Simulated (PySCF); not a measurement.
NO2, charge -1, singlet, at the geometry optimised at the base level (a state made from the parent by changing its charge). Base run: HF/6-31G, frequencies (PySCF).

PySCF was given this input:
```python
from pyscf import gto, scf
from pyscf.hessian import thermo

mol = gto.M(
    atom='''
O     1.07290923   -0.19120960   -0.00506215
N    -0.00358259    0.45629202    0.01095254
O    -1.06977446   -0.20804593   -0.00452132
''',
    basis='6-31g',
    charge=-1,
    verbose=3,
)

mf = scf.RHF(mol)
mf.kernel()
hess = mf.Hessian().kernel()
freq = thermo.harmonic_analysis(mf.mol, hess)
print('frequencies / cm-1', freq['freq_wavenumber'].round(1))
th = thermo.thermo(mf, freq['freq_au'], 298.15, 101325)
thermo.dump_thermo(mf.mol, th)
```

Base: lowest frequency (cm⁻¹, imaginary negative) 833; highest frequency (cm⁻¹) 1446; ZPE (kcal/mol) 5.26; G - E (kcal/mol) -9.18; S (cal/mol/K) 56.5; symmetry number 2.

A changed run: lowest frequency (cm⁻¹, imaginary negative) 854; highest frequency (cm⁻¹) 1461; ZPE (kcal/mol) 5.23; G - E (kcal/mol) -9.20; S (cal/mol/K) 56.5; symmetry number 2.

Question: Which change was made?
A. temperature (K) = 400
B. pressure (Pa) = 1000
C. temperature (K) = 1500
D. basis, same geometry = cc-pVDZ

Answer: D, basis, same geometry = cc-pVDZ

Harmonic values, unscaled, for an ideal gas; the base geometry was optimised at the base level, and rows that don't name a geometry use it.
